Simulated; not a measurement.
Reaction (redistribution): `BS[SiH3]` + `[GeH3][CH]1C=N1` → `[SiH3]C1C=N1` + `B[S][GeH3]`

Computed with an electronic-structure code on PBE0-D4/def2-TZVP structures; ΔE is electronic, products minus reactants. CCSD(T)/CBS is the MP2 limit (def2-TZVPP, def2-QZVPP) plus CCSD(T) − MP2 in def2-TZVPP, frozen cores. For Ge outer-core shells are correlated without core-valence functions, which leaves a few kJ/mol of doubt a bond. Scalar relativity is left out up to krypton.

```json
{"species": "`BS[SiH3]`", "CCSD(T)/CBS(def2) energy (Eh)": "-714.68055"}
{"species": "`[GeH3][CH]1C=N1`", "CCSD(T)/CBS(def2) energy (Eh)": "-2209.82376"}
{"species": "`[SiH3]C1C=N1`", "CCSD(T)/CBS(def2) energy (Eh)": "-422.79559"}
{"species": "`B[S][GeH3]`", "CCSD(T)/CBS(def2) energy (Eh)": "-2501.70931"}
```

**Question.** Work out ΔE.

**Answer.** ΔE = (-422.79559) + (-2501.70931) − (-714.68055) − (-2209.82376) = -0.00059 Eh = -0.02 eV.

Largest T1 diagnostic among the species: 0.014.

Leaving LDA and LC-ωPBE aside and taking each functional with its dispersion term where it has one, the values, not all of them listed here, spread over 0.05 eV, from BLYP-D4 to PBE-QIDH. In def2-TZVPP, CCSD(T) changes the Hartree–Fock value by +0.05 eV (the triples alone add +0.00 eV) and MP2 changes it by +0.06 eV.

Wall-clock times of runs on species here (8 to 9 atoms): BLYP-D4/def2-TZVPP single point (4 runs), 1.9 to 2.8 s each; PBE0-D4/def2-TZVPP single point (4 runs), 2.3 to 3.9 s each; PBE0-D4/def2-TZVP relaxation (4 runs), 18 to 97 s each; PBE0-D4/def2-TZVP vibrational analysis (4 runs), 72 s to 3 min each. They ran on 2 threads of Arm Neoverse V1 or Arm Neoverse V2. The hosts were shared, and the program was a development build.
